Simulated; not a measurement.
`N/C=C\[SiH2]I` and `N/C=C\F` differ in one atom or group.

PBE0-D4/def2-TZVP geometries, multiplicity 1. Each molecule was computed in one conformer, which needn't be the lowest.

Elements past krypton have def2 core potentials.

| property | `N/C=C\[SiH2]I` |
| --- | --- |
| HOMO–LUMO gap (PBE0/def2-TZVPP) / eV | 5.76 |
| HOMO–LUMO gap (ωB97M-V/def2-TZVPP) / eV | 9.75 |
| HOMO–LUMO gap (PBE/def2-TZVPP) / eV | 3.85 |
| HOMO energy (PBE0/def2-TZVPP) / eV | -6.50 |
| LUMO energy (PBE/def2-TZVPP) / eV | -1.56 |
| LUMO energy (ωB97M-V/def2-TZVPP) / eV | 1.10 |

Give the same properties after the change, and the shifts. (An estimate is asked.)

The calculation gave: 
```tsv
property	`N/C=C\F`	shift
HOMO–LUMO gap (PBE0/def2-TZVPP) / eV	7.03	1.27
HOMO–LUMO gap (ωB97M-V/def2-TZVPP) / eV	10.73	0.98
HOMO–LUMO gap (PBE/def2-TZVPP) / eV	4.90	1.05
HOMO energy (PBE0/def2-TZVPP) / eV	-6.03	0.47
LUMO energy (PBE/def2-TZVPP) / eV	0.10	1.66
LUMO energy (ωB97M-V/def2-TZVPP) / eV	2.46	1.36
```

With PBE0 the HOMO rises by 0.47 eV and the LUMO rises by 1.73 eV, so the gap widens by about 1.26 eV. PBE moves the HOMO by 0.62 eV and ωB97M-V by 0.37 eV.

Spin–orbit coupling is left out; it splits and shifts lone-pair levels of the heavy atoms by tenths of an eV.

Positive LUMOs are unbound, so they and the gaps depend on the basis.

Wall times of runs on species here (8 to 11 atoms): PBE0-D4/def2-TZVPP single point (2 runs), 2 to 4.7 s each on 2 to 4 threads; B97M-V/def2-TZVPP single point, 7 s on 2 threads; PBE0-D4/def2-TZVP relaxation (2 runs), 18 to 45 s each on 2 to 4 threads; PBE0-D4/def2-TZVP vibrational analysis, 64 s on 2 threads. They ran on Arm Neoverse V1 or Arm Neoverse V2. The hosts were shared, and the program was a development build.
